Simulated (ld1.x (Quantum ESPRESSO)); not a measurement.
Configuration tests for Mg (Z = 12) (TM semilocal)

- Element: Mg
- Generator: ld1.x (Quantum ESPRESSO) 7.5
- Type: norm-conserving Troullier–Martins (semilocal form)
- Functional: PBEsol
- Relativity: non-relativistic
- Frozen core: [He]
- Valence charge: 10
- Reference configuration: 2s2 2p6 3s1.5 3p0.5
- Partial waves: 2p (bound): rc 0.55 bohr; 2s (bound): rc 1.05 bohr
- Local potential: the s channel
- Core correction: Bessel-smoothed model core inside 0.40 bohr

Occupied shells without a wave of their own: 3p, 3s. They enter only through the test configuration that unscreens the potential, and ld1.x also counts them in the model core charge.

Energies are relative to the spin-unpolarised reference configuration 2s2 2p6 3s1.5 3p0.5; without spin polarisation the order of configurations can differ from experiment. The frozen-core shift is the all-electron ΔE with the core orbitals held at their reference shape minus the fully relaxed ΔE.

ld1.x takes every shell without a wave as core, so the model core holds the 3p, 3s electrons as well and exchange and correlation see them twice. This cancels in the reference configuration, but the file is broken for other ones, and its errors say nothing about a proper core correction.

| valence configuration | charge | ΔE all-electron (eV) | error AE − PS (meV) | frozen-core shift (meV) |
| --- | --- | --- | --- | --- |
| 2s2 2p6 3s2 3p0 | 0 | -1.705 | +57 | 0.0 |
| 2s2 2p6 3s1 3p0 | +1 | 6.204 | -277 | 0.0 |
| 2s2 2p6 3s0 3p0 | +2 | 20.996 | -1381 | 0.0 |
| 2s2 2p6 3s1.5 3p0 | +0.5 | 1.419 | -48 | 0.0 |
| 2s2 2p5 3s2 3p0 | +1 | 56.795 | +142 | +0.4 |
| 2s1 2p6 3s2 3p0 | +1 | 89.184 | +13 | +0.9 |
| 2s2 2p6 3s0 3p2 | 0 | 5.387 | -317 | 0.0 |

These tests converged, but a pseudo level misses the all-electron one widely, so the file describes the atom poorly there or has found another state: 2s2 2p6 3s0 3p0: empty 3p by 2.1 eV.

The calculation behind this needed 3 s on one thread (processor not recorded).
